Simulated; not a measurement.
Values are calculated unless marked as measured or tabulated.
The zinc ion Zn+, 29 electrons, occupied as [Ne] 3s2 3p5.75 3d10 4s1 4d0.25 (fractional occupations, a model configuration). Level of theory: Dirac Kohn-Sham, PBEsol, spin-unpolarised, spherical densities, finite nucleus; open shells fill j = l - 1/2 first; Fermi nuclear charge, rms radius 3.9283 fm (a radial shooting solver on a logarithmic mesh with Libxc functionals).

Unscreened Slater integrals over Kohn-Sham orbitals (hartree). Large and small components are both included. Empty in this configuration: 4p1/2.

F0(4d3/2,4d3/2): 0.14081
F2(4d3/2,4d3/2): 0.072487
F0(4d3/2,4s1/2): 0.18112
G2(4d3/2,4s1/2): 0.024475
F0(4d3/2,3d5/2): 0.18903
F2(4d3/2,3d5/2): 0.014171
G2(4d3/2,3d5/2): 0.0049105
G4(4d3/2,3d5/2): 0.0033927
F0(4d3/2,3d3/2): 0.18907
F2(4d3/2,3d3/2): 0.014054
G0(4d3/2,3d3/2): 0.0056415
G2(4d3/2,3d3/2): 0.0049088
F0(4d3/2,4p1/2): 0.17649
G1(4d3/2,4p1/2): 0.057861
F0(4s1/2,4s1/2): 0.38864
F0(4s1/2,3d5/2): 0.49330
G2(4s1/2,3d5/2): 0.056538
F0(4s1/2,3d3/2): 0.49372
G2(4s1/2,3d3/2): 0.055656
F0(4s1/2,4p1/2): 0.33774
G1(4s1/2,4p1/2): 0.21574
F0(3d5/2,3d5/2): 1.0658
F2(3d5/2,3d5/2): 0.48435
F4(3d5/2,3d5/2): 0.29970
F0(3d5/2,3d3/2): 1.0697
F2(3d5/2,3d3/2): 0.48624
G2(3d5/2,3d3/2): 0.48568
G4(3d5/2,3d3/2): 0.30056
F0(3d5/2,4p1/2): 0.39631
G3(3d5/2,4p1/2): 0.027310
F0(3d3/2,3d3/2): 1.0737
F2(3d3/2,3d3/2): 0.48816
F0(3d3/2,4p1/2): 0.39654
G1(3d3/2,4p1/2): 0.033553
F0(4p1/2,4p1/2): 0.30346

The run behind this took 0.11 s of wall time on one thread of Arm Neoverse V2. The host was shared, so the time is rough.
